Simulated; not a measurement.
Program: an electronic-structure code. Geometries: PBE0-D4/def2-TZVP. ΔE: electronic, gas phase. CCSD(T)/CBS adds triple-zeta CCSD(T) − MP2 to the extrapolated MP2 energy (def2 sets, frozen cores). Functionals use def2-TZVPP. For Ge outer-core shells are correlated without core-valence functions, which leaves a few kJ/mol of doubt a bond. Scalar relativity is left out up to krypton. One conformer a species, not always the lowest.

`O[SiH2][S][GeH3]` + `CCN` → `NC[CH2][GeH3]` + `O[SiH2]S`  (formal exchange of groups at a Ge–S bond)

```tsv
level	ΔE (kJ/mol)
PBE0-D4	69.7
r2SCAN	69.2
HF/def2-TZVPP	71.6
MP2/def2-QZVPP	65.6
```

Problem. What does CCSD(T)/CBS give? (Estimate.)

Solution. The calculation gave: +63.5 kJ/mol. The listed levels differ from it by 6.2, 5.7, 8.1, 2.1 kJ/mol.

Largest T1 diagnostic among the species: 0.012.

In def2-TZVPP, CCSD(T) changes the Hartree–Fock value by −9.3 kJ/mol (the triples alone add +0.5 kJ/mol) and MP2 changes it by −6.8 kJ/mol.

CCSD(T)/CBS has its own doubt, a few kJ/mol and more with outer-core shells, so smaller differences from it don't rank the levels.

Wall times of runs on species here: PBE0-D4/def2-TZVP vibrational analysis (2 runs), 47 s to 1.9 min each. They ran on 2 threads of AMD EPYC 7571 (where recorded). Some shared hosts; development build.
